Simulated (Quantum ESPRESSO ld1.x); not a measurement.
All-electron atom: Ho4+ in [Xe] 4f9. All-electron calculation, Dirac Kohn-Sham, LDA (Slater exchange, Perdew-Zunger correlation), spin-unpolarised, spherical densities, point nucleus; open shells are shared between the two j in proportion to 2j + 1; speed of light set to 685.18 atomic units (5 times the physical value, a model run). Program: ld1.x of Quantum ESPRESSO 7.5.

Unscreened Slater integrals over Kohn-Sham orbitals (cm^-1). Large and small components are both included.

integral          value
F0(4f7/2,4f7/2)  281710
F2(4f7/2,4f7/2)  135260
F4(4f7/2,4f7/2)   85129
F6(4f7/2,4f7/2)   61318
F0(4f7/2,4f5/2)  281780
F2(4f7/2,4f5/2)  135290
F4(4f7/2,4f5/2)   85150
G2(4f7/2,4f5/2)  135280
G4(4f7/2,4f5/2)   85141
G6(4f7/2,4f5/2)   61327
F0(4f7/2,5p3/2)  167100
F2(4f7/2,5p3/2)   54264
G2(4f7/2,5p3/2)   24423
G4(4f7/2,5p3/2)   19681
F0(4f7/2,5p1/2)  167400
G4(4f7/2,5p1/2)   19791
F0(4f5/2,4f5/2)  281840
F2(4f5/2,4f5/2)  135330
F4(4f5/2,4f5/2)   85171
F0(4f5/2,5p3/2)  167110
F2(4f5/2,5p3/2)   54247
G2(4f5/2,5p3/2)   24400
G4(4f5/2,5p3/2)   19665
F0(4f5/2,5p1/2)  167410
G2(4f5/2,5p1/2)   24553
F0(5p3/2,5p3/2)  137390
F2(5p3/2,5p3/2)   74550
F0(5p3/2,5p1/2)  137540
G2(5p3/2,5p1/2)   74625
F0(5p1/2,5p1/2)  137680

Cost: the calculation behind this took 1 s of wall time on one thread of Intel Xeon at 2.6 GHz. The host was shared, so the time is rough.
